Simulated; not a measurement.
Kinetic energies: the exact non-interacting value of the Kohn-Sham orbitals and orbital-free approximations, in hartree. Species: Cr [Ar] 3d5 4s1; Og [Rn] 5f14 6d10 7s2 7p6; C2+ [He] 2s2; Tc2+ [Kr] 4d5. Method: non-relativistic Kohn-Sham, r2SCAN, spin-polarised, spherical densities, point nucleus; meta-GGA in the generalised Kohn-Sham scheme; computed with a radial shooting solver on a logarithmic mesh with Libxc functionals. Every spin shell is full or empty, so the densities are truly spherical. Functionals are evaluated on that one density, not self-consistently.

| functional | Cr | Og | C2+ | Tc2+ |
|---|---|---|---|---|
| exact | 1043.58 | 46323.2 | 36.4055 | 4204.23 |
| Thomas-Fermi | 973.86 | 44436 | 32.629 | 3972.2 |
| TF + vW | 1531.7 | 58826 | 65.701 | 5811.0 |
| TF + vW/9 | 1035.8 | 46035 | 36.303 | 4176.5 |
| APBEK | 1044.7 | 46343 | 36.310 | 4210.8 |
| revAPBEK | 1047.7 | 46395 | 36.598 | 4219.0 |
| Perdew 92 | 1036.0 | 46038 | 36.311 | 4176.9 |
| Thakkar | 1039.9 | 45913 | 36.378 | 4183.5 |
| LKT | 1313.9 | 52698 | 55.377 | 5062.0 |
| PG1 | 1259.5 | 51273 | 52.730 | 4880.3 |
| DePristo-Kress | 1043.0 | 46226 | 35.796 | 4202.3 |
| Ernzerhof | 1040.7 | 46114 | 37.039 | 4189.5 |

Cost: 4 timed runs behind this needed 0.14 to 0.91 s of wall time each, on one thread (processor not recorded).
